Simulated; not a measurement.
Gas-phase reaction in SMILES: [NH]C1CCCC1 -> N[C]1CCCC1
Structures are relaxed separately at B3LYP-D3(BJ)/def2-TZVP, one conformer each, not searched for the lowest.

Wanted: isomerisation energy (electronic energy difference), in kJ/mol. Cores are frozen in the correlated levels unless marked. Open shells are spin-unrestricted. Spin-orbit coupling is left out. Non-relativistic unless marked X2C. CBS marks a two-point X^-3 extrapolation of the correlation energy; Hartree-Fock from the larger set. [CCSD(T)-MP2]/basis is that difference in the basis named.

```
level                                                     program  isomerisation energy (kJ/mol)
-------------------------------------------------  --------------  -----------------------------
revPBE-D3(BJ)/def2-TZVPD                          unnamed + dftd3                          -50.2
r2SCAN-D4/def2-TZVPD                              unnamed + dftd4                          -49.4
r2SCANh/def2-TZVPD                                        unnamed                          -48.8
RPA@PBE/cc-pVQZ                                           unnamed                          -35.2
SCS-MP2/cc-pVTZ                                           unnamed                          -40.3
X2C-CCSD(T)/cc-pVTZ-DK                                    unnamed                          -37.2
RI-MP2/CBS(cc-pVTZ,cc-pVQZ)+[CCSD(T)-MP2]/cc-pVTZ         unnamed                          -44.1
```
